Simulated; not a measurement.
Relaxation of F3OSi (intended: SMILES [O][Si](F)(F)F; every atom displaced at random, sigma 0.10 A). Method: PBE0/def2-TZVP, unrestricted.

Input:
```yaml
crystal:
  periodic: [false, false, false]
  atoms:
    - { symbol: O, position_ang: [1.6777, -0.2838, 0.2416] }
    - { symbol: Si, position_ang: [-0.0198, 0.2446, -0.1121] }
    - { symbol: F, position_ang: [-0.4759, 1.3427, -0.1908] }
    - { symbol: F, position_ang: [-0.6499, -0.3937, 1.2656] }
    - { symbol: F, position_ang: [-0.532, -0.9098, -1.2044] }
basis:
  gaussian: { orbitals: def2-TZVP }
hamiltonian:
  xc: pbe0
magnetization:
  spin_polarized: true
  initial_magnetization: 1
relax:
  f_tol: 0.004
  max_steps: 150
  escape_saddle: false
```

Output:

```
[...]
integrals: 0.07 GiB planned
887 factors; their error is unknown
mean field: 0.85 GiB planned
mean field evaluation 1: about -18059.2278 eV, gradient 4.3e1 eV
mean field evaluation 2: about -18055.6541 eV, gradient 5.6e1 eV
mean field evaluation 4: about -18064.0470 eV, gradient 2.0e0 eV
mean field evaluation 8: about -18064.0576 eV, gradient 8.2e-2 eV
mean field evaluation 16: about -18064.1279 eV, gradient 3.5e-3 eV
mean field evaluation 32: about -18063.9939 eV, gradient 5.5e0 eV
mean field -18064.12789174 eV, -663.8444557157 hartree, gradient 9.9e-8 eV, S^2 0.753443; 2 other end points of the search recorded, 0 dependent functions left out
the calculation of the forces begins
reference -18064.12791278 eV, -663.8444564890 hartree; 25, 24 occupied and 136, 137 virtual orbitals, 887 factors
relax step   1: F+E_penalty+E_count = -18064.12789174 eV  Δ(F+E_penalty+E_count) = +0.000e0 eV  max|allowed force component| = 4.995e1 eV/Å  Δτ_max = 0.0000 Å  (136 SCF iters, accepted)
these checks for a lower state are left out or cut short: starts, cluster_reference, orbital_swaps, neighbouring_geometries, increment
integrals: 0.07 GiB planned
887 factors; their error is unknown
mean field: 0.85 GiB planned
mean field -18069.73268307 eV, -664.0504279983 hartree, gradient 3.1e-7 eV, S^2 0.753023; 0 other end points of the search recorded, 0 dependent functions left out
the calculation of the forces begins
reference -18069.73270342 eV, -664.0504287459 hartree; 25, 24 occupied and 136, 137 virtual orbitals, 887 factors
relax step   2: F+E_penalty+E_count = -18069.73268307 eV  Δ(F+E_penalty+E_count) = -5.605e0 eV  max|allowed force component| = 1.633e1 eV/Å  Δτ_max = 0.1023 Å  (113 SCF iters, accepted)
these checks for a lower state are left out or cut short: starts, cluster_reference, orbital_swaps, neighbouring_geometries, increment
integrals: 0.07 GiB planned
887 factors; their error is unknown
mean field: 0.85 GiB planned
mean field evaluation 64: about -18070.9850 eV, gradient 6.6e-3 eV
mean field -18070.98496153 eV, -664.0964483829 hartree, gradient 4.3e-6 eV, S^2 0.752775; 0 other end points of the search recorded, 0 dependent functions left out
the calculation of the forces begins
reference -18070.98498155 eV, -664.0964491183 hartree; 25, 24 occupied and 136, 137 virtual orbitals, 887 factors
relax step   3: F+E_penalty+E_count = -18070.98496153 eV  Δ(F+E_penalty+E_count) = -1.252e0 eV  max|allowed force component| = 5.847e0 eV/Å  Δτ_max = 0.0927 Å  (63 SCF iters, accepted)
these checks for a lower state are left out or cut short: starts, cluster_reference, orbital_swaps, neighbouring_geometries, increment
integrals: 0.07 GiB planned
887 factors; their error is unknown
mean field: 0.84 GiB planned
mean field evaluation 96: about -18071.2569 eV, gradient 7.7e-8 eV
mean field -18071.25687286 eV, -664.1064409399 hartree, gradient 1.2e-7 eV, S^2 0.752641; 0 other end points of the search recorded, 0 dependent functions left out
the calculation of the forces begins
reference -18071.25689276 eV, -664.1064416710 hartree; 25, 24 occupied and 136, 137 virtual orbitals, 887 factors
relax step   4: F+E_penalty+E_count = -18071.25687286 eV  Δ(F+E_penalty+E_count) = -2.719e-1 eV  max|allowed force component| = 1.217e-1 eV/Å  Δτ_max = 0.0824 Å  (115 SCF iters, accepted)
these checks for a lower state are left out or cut short: starts, cluster_reference, orbital_swaps, neighbouring_geometries, increment
integrals: 0.07 GiB planned
887 factors; their error is unknown
mean field: 0.84 GiB planned
mean field -18071.25930898 eV, -664.1065304656 hartree, gradient 9.1e-8 eV, S^2 0.752650; 0 other end points of the search recorded, 0 dependent functions left out
the calculation of the forces begins
reference -18071.25932888 eV, -664.1065311968 hartree; 25, 24 occupied and 136, 137 virtual orbitals, 887 factors
relax step   5: F+E_penalty+E_count = -18071.25930898 eV  Δ(F+E_penalty+E_count) = -2.436e-3 eV  max|allowed force component| = 6.232e-2 eV/Å  Δτ_max = 0.0129 Å  (105 SCF iters, accepted)
these checks for a lower state are left out or cut short: starts, cluster_reference, orbital_swaps, neighbouring_geometries, increment
integrals: 0.07 GiB planned
887 factors; their error is unknown
mean field: 0.84 GiB planned
mean field evaluation 128: about -18071.2596 eV, gradient 8.4e-6 eV
mean field -18071.25961125 eV, -664.1065415737 hartree, gradient 2.8e-7 eV, S^2 0.752653; 0 other end points of the search recorded, 0 dependent functions left out
the calculation of the forces begins
reference -18071.25963115 eV, -664.1065423049 hartree; 25, 24 occupied and 136, 137 virtual orbitals, 887 factors
relax step   6: F+E_penalty+E_count = -18071.25961125 eV  Δ(F+E_penalty+E_count) = -3.023e-4 eV  max|allowed force component| = 1.660e-2 eV/Å  Δτ_max = 0.0058 Å  (101 SCF iters, accepted)
these checks for a lower state are left out or cut short: starts, cluster_reference, orbital_swaps, neighbouring_geometries, increment
integrals: 0.07 GiB planned
887 factors; their error is unknown
mean field: 0.84 GiB planned
mean field -18071.25966271 eV, -664.1065434649 hartree, gradient 1.1e-7 eV, S^2 0.752655; 0 other end points of the search recorded, 0 dependent functions left out
the calculation of the forces begins
reference -18071.25968261 eV, -664.1065441960 hartree; 25, 24 occupied and 136, 137 virtual orbitals, 887 factors
relax step   7: F+E_penalty+E_count = -18071.25966271 eV  Δ(F+E_penalty+E_count) = -5.146e-5 eV  max|allowed force component| = 1.095e-2 eV/Å  Δτ_max = 0.0020 Å  (91 SCF iters, accepted)
these checks for a lower state are left out or cut short: starts, cluster_reference, orbital_swaps, neighbouring_geometries, increment
integrals: 0.07 GiB planned
887 factors; their error is unknown
mean field: 0.84 GiB planned
mean field evaluation 160: about -18071.2597 eV, gradient 1.8e-5 eV
mean field -18071.25968951 eV, -664.1065444496 hartree, gradient 3.2e-7 eV, S^2 0.752656; 0 other end points of the search recorded, 0 dependent functions left out
the calculation of the forces begins
reference -18071.25970940 eV, -664.1065451806 hartree; 25, 24 occupied and 136, 137 virtual orbitals, 887 factors
relax step   8: F+E_penalty+E_count = -18071.25968951 eV  Δ(F+E_penalty+E_count) = -2.679e-5 eV  max|allowed force component| = 9.785e-3 eV/Å  Δτ_max = 0.0020 Å  (94 SCF iters, accepted)
these checks for a lower state are left out or cut short: starts, cluster_reference, orbital_swaps, neighbouring_geometries, increment
integrals: 0.07 GiB planned
887 factors; their error is unknown
mean field: 0.84 GiB planned
mean field -18071.25973519 eV, -664.1065461284 hartree, gradient 2.6e-7 eV, S^2 0.752656; 0 other end points of the search recorded, 0 dependent functions left out
the calculation of the forces begins
reference -18071.25975507 eV, -664.1065468591 hartree; 25, 24 occupied and 136, 137 virtual orbitals, 887 factors
relax step   9: F+E_penalty+E_count = -18071.25973519 eV  Δ(F+E_penalty+E_count) = -4.568e-5 eV  max|allowed force component| = 1.154e-3 eV/Å  Δτ_max = 0.0054 Å  (100 SCF iters, accepted)
integrals: 0.07 GiB planned
887 factors; their error is unknown
mean field: 0.84 GiB planned
mean field evaluation 192: about -18071.2597 eV, gradient 3.1e-2 eV
mean field -18071.25973519 eV, -664.1065461284 hartree, gradient 2.6e-7 eV, S^2 0.752656; 3 other end points of the search recorded, 0 dependent functions left out
the calculation of the forces begins
reference -18071.25975507 eV, -664.1065468591 hartree; 25, 24 occupied and 136, 137 virtual orbitals, 887 factors
Total energy: -18071.25975507 eV, -664.1065468591 hartree
Atom 0 at     1.618524    -0.191925     0.119307 Å, force     0.000009     0.000369    -0.000236 eV/Å
Atom 1 at    -0.015358     0.008743     0.007150 Å, force    -0.000857     0.000437     0.000365 eV/Å
Atom 2 at    -0.395463     1.502510    -0.264285 Å, force     0.000680    -0.001073    -0.000000 eV/Å
Atom 3 at    -0.739411    -0.424990     1.325128 Å, force     0.000147    -0.000155    -0.001154 eV/Å
Atom 4 at    -0.468192    -0.894338    -1.187400 Å, force     0.000020     0.000423     0.001025 eV/Å
Dipole moment:    -0.025232     0.011352     0.008340 e Å
```

Vibrations at the relaxed geometry, end of the output:

```
integrals: 0.07 GiB planned
887 factors; their error is unknown
mean field: 0.84 GiB planned
mean field -18071.25967141 eV, -664.1065437846 hartree, gradient 2.7e-6 eV, S^2 0.752657; 0 other end points of the search recorded, 0 dependent functions left out
the calculation of the forces begins
reference -18071.25969125 eV, -664.1065445137 hartree; 25, 24 occupied and 136, 137 virtual orbitals, 887 factors
Total energy: -18071.25976937 eV, -664.1065473846 hartree
Atom 0 at     1.618524    -0.191925     0.119307 Å, force     0.000005     0.000331    -0.000249 eV/Å
Atom 1 at    -0.015358     0.008743     0.007150 Å, force    -0.001123     0.000564     0.000499 eV/Å
Atom 2 at    -0.395463     1.502510    -0.264285 Å, force     0.000741    -0.001207    -0.000013 eV/Å
Atom 3 at    -0.739411    -0.424990     1.325128 Å, force     0.000279    -0.000136    -0.001266 eV/Å
Atom 4 at    -0.468192    -0.894338    -1.187400 Å, force     0.000098     0.000448     0.001030 eV/Å
Dipole moment:    -0.025235     0.011352     0.008341 e Å
Vibrations: 101.93 246.96 348.76 364.01 380.55 778.03 980.44 1014.91 1031.45 cm⁻¹, zero-point energy 0.325274 eV
```

Outcome: the intended bonds are there; minimum. <S²> = 0.75. Bonds are judged by distance (1.2 times the sum of covalent radii, 1.32 for bridging hydrogen, 1.5 where pieces are held stiffly; atoms across a flat four-ring of two O, N, S or halogen bridges, and doubly bridged s-block atoms, are not joined).
